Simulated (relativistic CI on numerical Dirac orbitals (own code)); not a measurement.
# Lv79+: what numerical and physical settings do to a radial Dirac CI calculation

Reference input:

```
atom Lv  Z=116  charge=79  electrons=37
nucleus A=293  rms_radius_fm=6.1226
hamiltonian dirac-coulomb  breit=on  qed=on  c_scale=1
orbitals kli  potential=per-configuration
slater_scale 1
correlation none
mixing on
grid step=0.0125 r_max=2
scf mixing=0.4 start=green max_iterations=150 tolerance=2e-08 node_fill=0.05
configurations
  [Kr] 4d
  [Kr] 4f
  [Ar] 3d10 4s2 4p5 4d2
end
```

Computed lowest total energy -45965.82909 Ha, first excitation 1572132.9 cm⁻¹, 29 SCF steps. Runs with settings changed; * marks those that are bad on purpose (the QED terms keep the true α when c is scaled):

```tsv
Changed	Outcome	Lowest level	ΔE (Ha)	First excitation (cm⁻¹)	SCF steps	Message
nuclear radius 6.7348 fm, SCF tolerance 0.0001	converged	4p6.4d 2D_3/2	27.6	1572294.1	20	
SCF tolerance 1e-06, node fill of the KLI weights 0.01	converged	4p6.4d 2D_3/2	0.0241	1571962.6	24	
SCF tolerance 1e-10	converged	4p6.4d 2D_3/2	-2.69e-10	1572132.9	33	
nuclear radius 612.2588 fm *	converged	4p6.4d 2D_3/2	12000	1430136.8	30	
speed of light × 0.05 *	not converged				1	SCF of 1s2 2s2 2p6 3s2 3p6 3d10 4s2 4p6 4d stopped: an orbital could not be found
```
